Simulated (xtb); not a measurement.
xtb input:

```bash
xtb mol.xyz --gfn 1 --sp --chrg 1 --uhf 0
```
mol.xyz:
```
13

C      2.32040398     0.55243090    -0.09610786
Si     0.92912158    -0.66068161    -0.36159340
B     -0.87309909     0.19191444     0.06407280
O     -1.46053990     1.36076149    -0.11678109
O     -1.88407656    -0.68280278     0.76501382
H      2.35865102     0.90118409     0.93641436
H      3.27137668     0.06800382    -0.32407591
H      2.22455680     1.41747653    -0.75437511
H      0.98528207    -1.84110198     0.53658454
H      0.79435057    -1.12260487    -1.76075323
H     -0.97772790     2.06847611    -0.56080467
H     -1.68893422    -1.58526544     1.06591607
H     -2.77525404    -0.35445295     0.99382285
```

### Question
What final total energy does it print?

### Answer
-18.68779 Eh (GFN1-xTB).
